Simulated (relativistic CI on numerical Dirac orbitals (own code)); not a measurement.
Radial Dirac CI calculation of Lv.

Command:

```sh
python run_levels.py task.json out
```

Input:

```
atom Lv  Z=116  charge=0  electrons=116
nucleus A=293  rms_radius_fm=6.1226
hamiltonian dirac-coulomb  breit=on  qed=on  c_scale=1
orbitals kli  potential=per-configuration
slater_scale 1
correlation none
mixing on
grid step=0.02 r_max=323.6
scf mixing=0.9 start=green max_iterations=150 tolerance=2e-08 node_fill=0.05
configurations
  [Rn] 5f14 6d10 7s2 7p4
end
```

Output:

```
SCF 1: [Rn] 5f14 6d10 7s2 7p4
 iter      energy (Ha)   residual   last orbital (Ha)
    1    -52170.071226   3.05e+00     -0.33063
    2    -52188.804447   2.61e+00     -0.13758
    3    -52205.947129   3.42e-01     -0.38460
    4    -52206.256063   1.36e-01     -0.26563
    5    -52206.282889   2.35e-02     -0.25338
    6    -52206.281978   4.26e-03     -0.24485
    7    -52206.281538   2.79e-04     -0.24412
    8    -52206.281482   3.01e-05     -0.24400
    9    -52206.281487   1.32e-06     -0.24402
   10    -52206.281487   5.27e-08     -0.24401
   11    -52206.281487   1.38e-09     -0.24401
orbital energies (Ha): 6s -6.9762  6p1/2 -5.3545  6p3/2 -3.0719  6d3/2 -1.1534  6d5/2 -0.9520  7s -0.8618  7p1/2 -0.4773  7p3/2 -0.2440
configuration averages (Ha): Dirac-Coulomb, Breit, QED
  7p4                         -52206.281487   92.091422   64.570389
levels: no., configuration, term, J, E (cm-1), weight
   1 7p4                    3P   2                0.0  0.72
   2 7p4                    1S   0             9696.8  0.60
   3 7p4                    3P   1            54336.8  1.00
   4 7p4                    1D   2            59059.1  0.72
   5 7p4                    3P   0           124248.5  0.60
lowest total energy -52049.799576 Ha
end: converged
```

Against the reference input this run has: SCF mixing 0.9, grid step 0.02. The reference run ends at -52049.799971 Ha with Breit and QED terms.

With so few configurations and no correlation, terms lie too far apart (by 10 to 50 % or more near neutrality), their order can be wrong, and levels of other configurations are missing.
